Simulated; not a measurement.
The radium ion Ra73+, configuration [Ne] 3s2 3p2.75 4f0.25 (fractional occupations, a model configuration).

All-electron calculation, scalar-relativistic Kohn-Sham, B86b exchange with PBE correlation, spin-polarised, spherical densities, point nucleus; open shells are filled with parallel spins first (spin-orbit coupling, left out, can overturn this in heavy ions). Program: a radial shooting solver on a logarithmic mesh with Libxc functionals.

Energy parts (Ry):
total: -36305.5817
kinetic: 43786.3574
electron-nucleus: -82638.8264
Hartree: 2952.2066
exchange-correlation: -405.3193

Orbitals (lengths in bohr, moments of r in powers of bohr; r(90%) holds 90 % of the orbital's charge):
1s up: occ. 1; eigenvalue (Ry) -8149.760; <r> 0.01454; <1/r> 113.8; <r^4> 2.459e-07; r(90%) 0.0268
1s down: occ. 1; eigenvalue (Ry) -8148.794; <r> 0.01454; <1/r> 113.9; <r^4> 2.459e-07; r(90%) 0.0268
2s up: occ. 1; eigenvalue (Ry) -1875.761; <r> 0.06055; <1/r> 27.07; <r^4> 0.00003278; r(90%) 0.0942
2s down: occ. 1; eigenvalue (Ry) -1875.054; <r> 0.06054; <1/r> 27.07; <r^4> 0.00003271; r(90%) 0.0942
2p up: occ. 3; eigenvalue (Ry) -1655.912; <r> 0.05565; <1/r> 23.07; <r^4> 0.00002815; r(90%) 0.0907
2p down: occ. 3; eigenvalue (Ry) -1654.922; <r> 0.05564; <1/r> 23.07; <r^4> 0.00002810; r(90%) 0.0907
3s up: occ. 1; eigenvalue (Ry) -753.9219; <r> 0.1472; <1/r> 10.78; <r^4> 0.0008996; r(90%) 0.214
3s down: occ. 1; eigenvalue (Ry) -750.6425; <r> 0.1473; <1/r> 10.78; <r^4> 0.0009029; r(90%) 0.215
3p up: occ. 2.75; eigenvalue (Ry) -690.2566; <r> 0.1474; <1/r> 9.645; <r^4> 0.0009593; r(90%) 0.219
3p down: occ. 0; eigenvalue (Ry) -687.0132; <r> 0.1475; <1/r> 9.641; <r^4> 0.0009636; r(90%) 0.219
3d up: occ. 0; eigenvalue (Ry) -644.3812; <r> 0.1310; <1/r> 8.993; <r^4> 0.0006419; r(90%) 0.199
3d down: occ. 0; eigenvalue (Ry) -641.7175; <r> 0.1309; <1/r> 9.008; <r^4> 0.0006412; r(90%) 0.199
4s up: occ. 0; eigenvalue (Ry) -399.7701; <r> 0.2756; <1/r> 5.663; <r^4> 0.01007; r(90%) 0.389
4s down: occ. 0; eigenvalue (Ry) -398.3000; <r> 0.2759; <1/r> 5.658; <r^4> 0.01012; r(90%) 0.389
4p up: occ. 0; eigenvalue (Ry) -374.0551; <r> 0.2811; <1/r> 5.208; <r^4> 0.01121; r(90%) 0.400
4p down: occ. 0; eigenvalue (Ry) -372.6142; <r> 0.2814; <1/r> 5.204; <r^4> 0.01127; r(90%) 0.401
4f up: occ. 0.25; eigenvalue (Ry) -345.6965; <r> 0.2356; <1/r> 4.796; <r^4> 0.005677; r(90%) 0.342
4f down: occ. 0; eigenvalue (Ry) -343.4311; <r> 0.2366; <1/r> 4.775; <r^4> 0.005780; r(90%) 0.343
5f up: occ. 0; eigenvalue (Ry) -219.9150; <r> 0.4163; <1/r> 3.046; <r^4> 0.05425; r(90%) 0.594

The highest occupied level is 4f up at -4703.4 eV. The configuration is held as typed, so some empty levels lie below it. Spin moment in Bohr magnetons: 3.

The calculation behind this took 0.21 s (wall time) on one thread (processor not recorded).
